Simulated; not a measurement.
All-electron atom: neutral promethium in [Xe] 4f5 6s2 (the NIST ground configuration). All-electron calculation, scalar-relativistic Kohn-Sham, r2SCAN, spin-polarised, spherical densities, finite nucleus; open shells are filled with parallel spins first (spin-orbit coupling, left out, can overturn this in heavy ions); meta-GGA in the generalised Kohn-Sham scheme; Fermi nuclear charge, rms radius 4.962 fm. Program: a radial shooting solver on a logarithmic mesh with Libxc functionals.

Normalised radial functions P(r) = r R(r), r in bohr:

r           5s up    5p up
0.004552   0.1159   0.0108
0.007239   0.1434   0.0234
0.01161    0.1517   0.0493
0.01846    0.1095   0.0951
0.02959   -0.0146   0.1612
0.04707   -0.1850   0.2090
0.07485   -0.2291   0.1423
0.12       0.0583  -0.1136
0.1909     0.3567  -0.3030
0.3035    -0.0464   0.0279
0.4866    -0.5278   0.4592
0.774      0.2355  -0.0551
1.241      0.9855  -0.8322
1.973      0.5924  -0.7133
3.139      0.1096  -0.2227
5.032      0.0052  -0.0246
8.003      0.0000  -0.0008
12.83      0.0000  0.0000

5s up: eigenvalue -44.166 eV, 4 radial nodes at r = 0.0284, 0.112, 0.295, 0.702 bohr, <r> = 1.44 bohr, 90 % of the charge inside 2.07 bohr. 5p up: eigenvalue -24.225 eV, 3 radial nodes at r = 0.100, 0.297, 0.752 bohr, <r> = 1.68 bohr, 90 % of the charge inside 2.46 bohr.

Empty levels of this run are not shown, since the potential may be unsettled where no density lies.

Run time: the calculation behind this needed 0.85 s of wall time on one thread (processor not recorded).
